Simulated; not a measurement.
Reaction (isomerisation): `BOC(F)B[SiH3]` → `BBO[SiH](C)F`

Isolated molecules relaxed with PBE0-D4/def2-TZVP; ΔE leaves out vibrations. CBS: MP2 limit from def2 TZ/QZ plus the TZ coupled-cluster correction, frozen cores. DFT in def2-TZVPP. Each species was taken in one conformer, which may not be the lowest.

Question: Is it downhill or uphill in electronic energy at CCSD(T)/CBS, and by how much? (Estimate.)

Answer: Computed: Downhill: ΔE = -410.4 kJ/mol.

Question: What do these levels give: r2SCAN-D4, PBE0-D4, ωB97X-V, ωB97M-V, B2PLYP, PBE, PBE0, HF/def2-TZVPP, MP2/def2-TZVPP, SCS-MP2/def2-QZVPP, HF/CBS(def2), CCSD/CBS(def2)? (Best estimate.)

Answer: the program gave: r2SCAN-D4 -400.6, PBE0-D4 -388.1, ωB97X-V -391.6, ωB97M-V -401.7, B2PLYP -406.6, PBE -372.0, PBE0 -389.0, HF/def2-TZVPP -419.4, MP2/def2-TZVPP -420.7, SCS-MP2/def2-QZVPP -420.2, HF/CBS(def2) -424.4, CCSD/CBS(def2) -416.0 kJ/mol.

Largest T1 diagnostic among the species: 0.014.

From PBE to PBE0 (25 % exact exchange), in def2-TZVPP and without D4, ΔE moves by −17.0 kJ/mol.

Wall-clock times of runs on species here (13 atoms): PBE0-D4/def2-TZVPP single point (2 runs), 4.1 to 4.2 s each; CCSD(T)/def2-TZVPP single point (2 runs), 18 to 19 min each. They ran on 4 threads of Arm Neoverse V1. The hosts were shared, so the times are rough. The program was a development build.
